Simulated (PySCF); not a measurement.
## Structure elucidation problem

Molecular formula: C₆H₁₃PSi₂. Simulated spectra:

$^{1}$H NMR (400 MHz, computed): δ 5.07 (m, 1H), 4.44 (m, 6H), 2.40 (s, 6H).

$^{13}$C{$^{1}$H} NMR (computed): δ 168.4 (C), 143.0 (C), 21.5 (CH3).

Relativity neglected, equivalent nuclei averaged, no solvent model, a single conformation. GIAO PBE0/pcSseg-1 shieldings; geometry: GFN2-xTB; PySCF 2.14.

Scale: $^{1}$H, $^{13}$C vs TMS (reference shieldings calculated alike).

Task: Propose a structure and justify it.

Result: 
1. 3 carbon signals for 6 carbons: some carbons are equivalent by symmetry or fast rotation.
2. Carbon types of the structure: 4 × C, 2 × CH3, leaving 7 H on heteroatoms.
3. δC 168.4, 143.0: unsaturated ring carbon.
4. δC 21.5: methyl carbon on an unsaturated ring; a saturated carbon with 1 carbon neighbour and no heteroatom attached.
5. δH 5.07: hydrogen on a ring phosphorus.
6. δH 4.44: hydrogen on a silicon bonded to C.
7. δH 2.40: hydrogen on a methyl carbon on an unsaturated ring.

Structure: `Cc1c([SiH3])[pH]c([SiH3])c1C`.

This is the structure that produced the data.

Splittings by $^{31}$P in the carbon and heteronuclear signals aren't shown, as no couplings were computed. Shifts are as computed. Against solution values, carbons near 30 ppm lie about +3 ppm off and those near 130 ppm about +5 ppm. Of 1211 compounds with measured shifts, 218 miss one by over three times the rms of a fit or turn the order of signals round; such compounds aren't used in these exercises. Multiplicities follow the n + 1 count of equivalent neighbours, as no J values were calculated; m marks all less simple cases, F and P coupling included.

Time and hardware: the PBE0/pcSseg-1 NMR shielding run behind this (22 atoms in its input) took 2.6 min of wall time on one thread (processor not recorded).
